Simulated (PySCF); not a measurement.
**Broadened absorption spectrum of C7H9N**

C₇H₉N.
Numbering: `[CH2:1]=[N:2][C:3]1=[CH:4][CH2:5][CH:6]=[CH:7][CH2:8]1` (hydrogens: H9, H10 on C1; H11 on C4; H12, H13 on C5; H14 on C6; H15 on C7; H16, H17 on C8)

Structure used (GFN2-xTB), in Å, numbered top down from 1:
```
atom  x, y, z in Å
C1     2.9520    0.2143   -0.1049
N2     1.9931    0.1990    0.7047
C3     0.6689    0.0860    0.3145
C4     0.1318    0.8151   -0.6638
C5    -1.3241    0.8033   -1.0004
C6    -2.0729   -0.2612   -0.2623
C7    -1.5449   -0.9866    0.7071
C8    -0.1383   -0.8326    1.1889
H9     3.9495    0.3590    0.2847
H10    2.8532    0.0793   -1.1861
H11    0.7511    1.5002   -1.2283
H12   -1.4450    0.6577   -2.0809
H13   -1.7653    1.7838   -0.7741
H14   -3.0998   -0.4116   -0.5666
H15   -2.1317   -1.7429    1.2108
H16    0.3505   -1.8122    1.2349
H17   -0.1353   -0.4385    2.2120
```

Computed, not measured: TDDFT PBE0/def2-SVPD, vertical, gas phase, core orbitals frozen in the response (PySCF).

Broadening: Gaussians 0.5 eV wide at half height, area fixed by f = 4.319×10⁻⁹ ∫ε dν̃. The width is an assumption, not a result. The curve ends short of the highest state used, and states not computed would add to its high-energy end.

```csv
E (eV),ε (L mol⁻¹ cm⁻¹)
3.46,6
3.50,11
3.55,22
3.60,45
3.65,86
3.69,139
3.74,241
3.79,393
3.83,560
3.88,828
3.93,1159
3.97,1457
4.02,1845
4.07,2210
4.12,2505
4.16,2661
4.21,2730
4.26,2650
4.30,2486
4.35,2184
4.40,1815
4.44,1505
4.49,1135
4.54,813
4.59,557
4.63,402
4.68,268
4.73,190
4.77,159
4.82,149
4.87,159
4.91,175
4.96,198
5.01,219
5.05,231
5.10,242
5.15,250
5.20,265
5.24,291
5.29,356
5.34,477
5.38,627
5.43,896
5.48,1258
5.52,1610
5.57,2105
5.62,2617
5.67,3088
5.71,3391
5.76,3631
5.81,3685
5.85,3589
5.90,3313
5.95,2909
5.99,2536
6.04,2065
```

Problem. Where are the band maxima, and which computed states make them?

Solution. 295 nm (4.21 eV), ε about 2700, made up of S1 (100%); 214 nm (5.80 eV), ε about 3700, made up of S3 (93%) (ε in L mol⁻¹ cm⁻¹; maxima over ε = 5, shares over 10%). The states used: S1 4.21 eV (f 0.051); S2 5.08 eV (f 0.0042); S3 5.79 eV (f 0.064); S4 5.86 eV (f 0.0041); S5 6.15 eV (f 0.0022); S6 6.64 eV (f 0.064).

Problem. What would ε be at 5.80 eV, the highest of these maxima, with half the width (0.25 eV)?

Solution. About 7240 L mol⁻¹ cm⁻¹ against 3690, a factor of about 1.96; a lone state at its own centre would give exactly 2.

Problem. Coming from long wavelengths, where does ε first pass 100 L mol⁻¹ cm⁻¹?

Solution. At about 338 nm (3.66 eV), 0.54 eV below S1.

Problem. On this curve, what absorbance would a 10⁻⁵ mol/L sample give at 254 nm over a 1 cm path?

Solution. 254 nm is 4.881 eV, where ε is about 160 L mol⁻¹ cm⁻¹, so A = ε c l ≈ 0.0016 (Beer–Lambert, with the gas-phase spectrum and the assumed width).

The run took 46 s wall (grids of density and orbitals included) on one thread, Arm Neoverse V2 (aarch64), shared host, and the process peaked at 0.91 GiB of memory.

One conformer stands for the species.
